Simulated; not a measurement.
Gas-phase electronic energies from the program, PBE0-D4/def2-TZVP geometries. CBS: MP2 limit from def2 TZ/QZ plus the TZ coupled-cluster correction, frozen cores. This one scheme is used for every species. DFT in def2-TZVPP. B3LYP here is the variant with VWN-RPA as its local correlation; programs differ in this. def2 core potentials past Kr. For W outer-core shells are correlated without core-valence functions, which leaves a few kJ/mol of doubt a bond. Each species was taken in one conformer, which may not be the lowest.

`[CH3][W](=[NH])(=[NH])[F]` + NH₃ → `[NH]=[W](=[NH])([NH2])[F]` + CH₄  (ligand exchange at a W–C bond)

```json
{"level": "r2SCAN-D4", "ΔE (kJ/mol)": "-88.6"}
{"level": "B3LYP-D4", "ΔE (kJ/mol)": "-89.1"}
{"level": "BHLYP", "ΔE (kJ/mol)": "-89.5"}
{"level": "HF/CBS(def2)", "ΔE (kJ/mol)": "-88.2"}
```

(1) What does CCSD(T)/CBS give? (Estimate.)

Largest T1 diagnostic among the species: 0.020.

Results:

(1) Computed: -81.5 kJ/mol. The listed levels differ from it by -7.1, -7.6, -8.0, -6.7 kJ/mol.

Leaving LDA and LC-ωPBE aside and taking each functional with its dispersion term where it has one, the values, not all of them listed here, spread over 7.6 kJ/mol, from CAM-B3LYP-D4 to PBE-QIDH. LDA lies −3.5 kJ/mol from PBE without D4. In def2-TZVPP, CCSD(T) changes the Hartree–Fock value by +7.5 kJ/mol (the triples alone add −0.7 kJ/mol) and MP2 changes it by +6.9 kJ/mol. At CCSD(T), def2-SVP lies −9.0 kJ/mol from the extrapolated value and def2-TZVPP −0.5 kJ/mol.

CCSD(T)/CBS has its own doubt, a few kJ/mol and more with outer-core shells, so smaller differences from it don't rank the levels.

Wall-clock times of runs on species here (4 to 10 atoms): PBE0-D4/def2-TZVPP single point (4 runs), 0.25 to 3.5 s each; LC-wPBE/def2-TZVPP single point (3 runs), 0.75 to 3.2 s each; CCSD(T)/def2-SVP single point (4 runs), 0.2 to 16 s each; CCSD(T)/def2-TZVPP single point (4 runs), 0.55 s to 6 min each. They ran on 2 to 4 threads of AMD EPYC 7R13 or Arm Neoverse V1 (where recorded). Some hosts were shared with other jobs. The program was a development build.
